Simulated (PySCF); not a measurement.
Here is a job for PySCF.
```python
from pyscf import gto, scf, solvent

mol = gto.Mole()
mol.atom = '''
    C     1.944618    0.869357    0.191479
    O     0.588760    0.527795    0.289118
    C     0.159875   -0.359753   -0.723513
    C    -1.289588   -0.630261   -0.521049
    O    -1.823130   -0.489363    0.724767
    H     2.159686    1.374804   -0.757653
    H     2.156006    1.544467    1.018394
    H     2.584506   -0.018608    0.270551
    H     0.767828   -1.291058   -0.675170
    H     0.330728    0.076037   -1.722978
    H    -1.820059   -1.307257   -1.163252
    H    -1.193155    0.038104    1.237526
'''
mol.basis = '6-31g'
mol.charge = 0
mol.spin = 1
mol.verbose = 4
mol.build()

mf = scf.UHF(mol)
mf = mf.PCM()
mf.with_solvent.method = 'IEF-PCM'
mf.with_solvent.eps = 35.688
mf.with_solvent.vdw_scale = 1.1
mf.kernel()
```

Q: What does this run give for the Mulliken (on the basis functions themselves) charges in atom order, nuclear repulsion energy, HOMO energy?

A: 
```json
{
 "Mulliken (on the basis functions themselves) charges in atom order": "C1 -0.13, O2 -0.77, C3 -0.02, C4 0.15, O5 -0.80, H6 0.17, H7 0.19, H8 0.17, H9 0.18, H10 0.19, H11 0.20, H12 0.47",
 "nuclear_repulsion_energy": "184.9780 Eh",
 "HOMO energy": "-8.61 eV"
}
```

These values belong to the state on which the SCF converged, which isn't shown to be the lowest.

Q: Roughly what does it cost on one core?

A: around 40 core-seconds (rough).
